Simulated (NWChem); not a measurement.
```json
[
 {"": "A", "SMILES": "Cl[SiH](Cl)O", "formula": "SiH2OCl2", "geometry optimised at": "PBE0/def2-SVP"},
 {"": "B", "SMILES": "CC[SiH](O)F", "formula": "C2H7FOSi", "geometry optimised at": "PBE0/def2-SVP"},
 {"": "C", "SMILES": "[F][Sc]([F])[Cl]", "formula": "ScClF2", "geometry optimised at": "PBE0/def2-SVP"},
 {"": "D", "SMILES": "[F][Bi]([F])[SiH3]", "formula": "SiBiH3F2", "geometry optimised at": "PBE0/def2-SVP"}
]
```

Q: Rank by dipole moment, lowest first, as NWChem gives it at TPSS/def2-SVP; def2 core potentials past Kr. Flexible species stand in one conformer each, which need not be the lowest.

A: C (0.88 D), A (1.18 D), B (2.99 D), D (3.85 D)
